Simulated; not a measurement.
Input:

Input:
```yaml
crystal:
  periodic: [false, false, false]
  atoms:
    - {symbol: Ta, position_ang: [0.65967430, -0.24623403, 0.01176553]}
    - {symbol: O, position_ang: [1.36412049, 0.04232104, -1.52187224]}
    - {symbol: Br, position_ang: [-1.68769108, 0.50390045, 0.32331699]}
basis:
  gaussian:
    orbitals: def2-TZVP
hamiltonian:
  xc: {name: HF}
magnetization: {spin_polarized: true, initial_magnetization: 2}
relax: {f_tol: 0.003, max_steps: 100}
```

Q: Predict the final energy.

A: -2703.77789 Eh (HF/def2-TZVP). The basis has 119 functions.

The spin state was set by rule; other spins were not relaxed.
